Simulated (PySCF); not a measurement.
Isomers of C9H13F, mass 140.100 u with the commonest isotopes. Method used: PBE0/pcSseg-1 in PySCF (dipole) on a GFN2-xTB geometry, gas phase. One conformer each, none proved a minimum here; rigid rotors.

Question: Order these by radius of gyration √(Σ m r²/M), largest first.
A. `[CH2:1]=[C:2]([CH3:3])[C:4](=[CH2:5])[C:6](=[CH2:7])[CH2:8][CH2:9][F:10]` with C1–C2–C4–C5 152°, C2–C4–C6–C7 -48°, C4–C6–C8–C9 -64°, C6–C8–C9–F10 175°
B. `[CH3:1][CH2:2][C@@:3]12[CH:4]=[CH:5][C@@:6]([F:7])([CH2:8][CH2:9]1)[CH2:10]2` with C1–C2–C3–C4 62°
C. `[CH2:1]=[CH:2][C:3](=[CH2:4])[C:5](=[CH2:6])[C@H:7]([CH3:8])[CH2:9][F:10]` with C1–C2–C3–C4 -167°, C2–C3–C5–C6 -86°, C3–C5–C7–C8 64°, C5–C7–C9–F10 -173°

Answer: A (2.414 Å), C (2.244 Å), B (2.080 Å).

Question: Order these by out-of-plane moment Σ m c² = (Ia + Ib − Ic)/2, largest first.
A. `[CH2:1]=[CH:2][C:3](=[CH2:4])[C:5](=[CH2:6])[C@H:7]([CH3:8])[CH2:9][F:10]` with C1–C2–C3–C4 -167°, C2–C3–C5–C6 -86°, C3–C5–C7–C8 64°, C5–C7–C9–F10 -173°
B. `[CH2:1]=[C:2]([F:3])[C@@H:4]1[CH2:5][C@H:6]2[CH2:7][CH2:8][C@@H:9]1[CH2:10]2` with C1–C2–C4–C5 -127°
C. `[CH3:1][CH2:2][C@@:3]12[CH:4]=[CH:5][C@@:6]([F:7])([CH2:8][CH2:9]1)[CH2:10]2` with C1–C2–C3–C4 62°
D. `[CH2:1]=[C:2]([CH3:3])[C:4](=[CH2:5])[C:6](=[CH2:7])[CH2:8][CH2:9][F:10]` with C1–C2–C4–C5 152°, C2–C4–C6–C7 -48°, C4–C6–C8–C9 -64°, C6–C8–C9–F10 175°

Answer: A (111.35 u·Å²), D (108.61 u·Å²), C (80.00 u·Å²), B (74.69 u·Å²).

Question: Order these by rotational constant A, smallest first.
A. `[CH3:1][CH2:2][C@@:3]12[CH:4]=[CH:5][C@@:6]([F:7])([CH2:8][CH2:9]1)[CH2:10]2` with C1–C2–C3–C4 62°
B. `[CH2:1]=[CH:2][C:3](=[CH2:4])[C:5](=[CH2:6])[C@H:7]([CH3:8])[CH2:9][F:10]` with C1–C2–C3–C4 -167°, C2–C3–C5–C6 -86°, C3–C5–C7–C8 64°, C5–C7–C9–F10 -173°
C. `[CH2:1]=[C:2]([F:3])[C@@H:4]1[CH2:5][C@H:6]2[CH2:7][CH2:8][C@@H:9]1[CH2:10]2` with C1–C2–C4–C5 -127°
D. `[CH2:1]=[C:2]([CH3:3])[C:4](=[CH2:5])[C:6](=[CH2:7])[CH2:8][CH2:9][F:10]` with C1–C2–C4–C5 152°, C2–C4–C6–C7 -48°, C4–C6–C8–C9 -64°, C6–C8–C9–F10 175°

Answer: B (1647 MHz), D (2065 MHz), A (2538 MHz), C (2774 MHz).

```
                         SMILES  point group  Ia (u·Å²)  Ib (u·Å²)  Ic (u·Å²)      κ  μa (D)  μb (D)  μc (D)
    CC[C@@]12C=C[C@@](F)(CC1)C2           C1     199.14     487.07     526.22  -0.90    1.72    1.05    0.43
            C=C(C)C(=C)C(=C)CCF           C1     244.79     680.16     707.73  -0.96    1.99    0.51    0.01
C=C(F)[C@@H]1C[C@H]2CC[C@@H]1C2           C1     182.21     507.98     540.82  -0.93    1.00    0.99    0.48
        C=CC(=C)C(=C)[C@H](C)CF           C1     306.93     509.77     594.01  -0.65    1.65    0.33    0.07
```

Time and hardware: 4 timed runs behind this (PBE0/pcSseg-1 NMR shielding; inputs of 23 atoms) took 61 s to 2.4 min of wall time each, on one thread of Arm Neoverse V1 or Intel Xeon at 2.5 GHz (where recorded). Some hosts were shared with other jobs.
